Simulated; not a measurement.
`CN(C)N[SiH3]`. Total charge 0; spin multiplicity 1.

```xyz
15

C     1.036   -0.693   -1.015
N     0.090    0.391   -0.873
C     0.677    1.547   -0.231
N    -1.091   -0.012   -0.224
Si   -1.241   -0.800    1.305
H     0.562   -1.523   -1.540
H     1.890   -0.350   -1.603
H     1.419   -1.067   -0.049
H     1.530    1.888   -0.821
H    -0.061    2.348   -0.187
H     1.030    1.343    0.794
H    -1.880    0.011   -0.848
H    -2.705   -0.906    1.524
H    -0.645   -2.166    1.372
H    -0.610   -0.011    2.398
```

**Question.** List the harmonic frequencies (cm⁻¹, unscaled) at PBE0-D4/def2-TZVP. (Best estimate.)

**Answer.** The program gave: 44, 145, 189, 246, 257, 273, 381, 436, 461, 652, 713, 818, 898, 918, 950, 993, 1039, 1110, 1118, 1180, 1276, 1285, 1414, 1427, 1454, 1471, 1485, 1488, 1502, 2184, 2212, 2234, 2944, 2963, 3086, 3090, 3139, 3145, 3624.

**Question.** Is this a minimum?

**Answer.** Yes, all 39 modes are real.

**Question.** Give the ideal-gas thermochemistry at 298.15 K and 1 bar (rigid rotor, harmonic oscillator; point group C1, symmetry number 1).

**Answer.** Zero-point energy 324.4 kJ/mol; H(298) − E = 347.6 kJ/mol; entropy 357.5 J/(mol·K), of which translation 165.0, rotation 111.2, vibration 81.3; G(298) − E = 241.0 kJ/mol. Modes under 100 cm⁻¹ are hindered rotations or soft bends, so the harmonic entropy is rough.

**Question.** And at 400, 500, 600, 800 and 1000 K?

**Answer.** 
```csv
T (K),H − E (kJ/mol),S (J/mol/K),G − E (kJ/mol)
400,361.6,397.8,202.5
500,378.2,434.8,160.8
600,397.3,469.6,115.6
800,441.4,532.8,15.2
1000,491.6,588.7,-97.1
```

Wall-clock times of runs on this molecule (15 atoms): PBE0-D4/def2-TZVP relaxation, 35 s; PBE0-D4/def2-TZVP vibrational analysis, 3.4 min. They ran on 4 threads of Arm Neoverse V2. The hosts were shared, so the times are rough. The program was a development build.
